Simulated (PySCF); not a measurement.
C4H10N, SMILES C(N)(C)(C)[CH2], multiplicity 2. Coordinates come from a B3LYP-D3(BJ)/def2-SVP optimisation. The isomer is the one that the SMILES or the coordinates give; other isomers of the formula were not compared. One conformer was computed; it need not be the lowest.

Level of theory: B3LYP-D3(BJ)/def2-SVP (PySCF).

Harmonic wavenumbers (cm⁻¹): 203, 250, 281, 314, 320, 351, 393, 445, 452, 566, 768, 867, 911, 935, 949, 1000, 1005, 1113, 1181, 1271, 1336, 1389, 1394, 1435, 1455, 1459, 1468, 1481, 1628, 3025, 3029, 3105, 3107, 3118, 3126, 3131, 3231, 3462, 3541. Rotational constants (GHz): 4.827, 4.699, 4.521; symmetry number 1.

Question: Work out the zero-point energy and the ideal-gas rigid-rotor harmonic-oscillator thermochemistry at 298.15 K and 1 atm.

Answer: ZPE = ½ Σ hcν = ½ × 58495 cm⁻¹ = 83.62 kcal/mol. H − E(el) = 88.60 kcal/mol. Entropy in cal/(mol K): translation 38.74, rotation 25.55, vibration 13.50, spin 1.38, total 79.17. G − E(el) = 64.99 kcal/mol. Cp = 28.29 cal/(mol K).
